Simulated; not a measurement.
Ts, 117 electrons, occupied as [Rn] 5f14 6d10 7s2 7p5 (a chosen configuration; the ground configuration is not known). Method: Dirac Kohn-Sham, PBE, spin-unpolarised, spherical densities, point nucleus; open shells are shared between the two j in proportion to 2j + 1; computed with a radial shooting solver on a logarithmic mesh with Libxc functionals.

Normalised radial functions P(r) = r R(r) (large component), r in bohr:

```
   r/bohr * 7p3/2 (the largest magnitude, 0.637, reaches the edge; | marks zero)
 0.001546                             *
 0.001814                             *
 0.002129                             *
 0.002518                             *
 0.002955                             *
 0.003468                             *
  0.00407                             |*
 0.004776                             |*
 0.005604                             |*
 0.006577                             |*
 0.007718                             |*
 0.009057                             | *
  0.01063                             | *
  0.01247                             | *
  0.01464                             |  *
  0.01718                             |  *
  0.02016                             |  *
  0.02365                             |  *
  0.02776                             |  *
  0.03257                             | *
  0.03823                             | *
  0.04486                             *
  0.05264                            *|
  0.06178                          *  |
  0.07308                         *   |
  0.08576                         *   |
   0.1006                          *  |
   0.1181                            *|
   0.1386                             | *
   0.1626                             |    *
   0.1909                             |     *
    0.224                             |    *
   0.2628                             | *
   0.3084                          *  |
    0.362                      *      |
   0.4248                     *       |
   0.4985                        *    |
    0.585                             |*
   0.6865                             |      *
   0.8056                             |           *
   0.9453                             |           *
    1.109                             |       *
    1.302                            *|
    1.528                   *         |
    1.793          *                  |
    2.121    *                        |
    2.489  *                          |
    2.921   *                         |
    3.427      *                      |
    4.022          *                  |
     4.72               *             |
    5.539                    *        |
      6.5                       *     |
    7.628                          *  |
    8.951                            *|
     10.5                            *|
```

7p3/2: eigenvalue -4.753 eV, 5 radial nodes at r = 0.0459, 0.127, 0.279, 0.576, 1.29 bohr, <r> = 3.16 bohr, 90 % of the charge inside 4.74 bohr.

Time and hardware: the calculation behind this needed 0.28 s of wall time on one thread (processor not recorded).
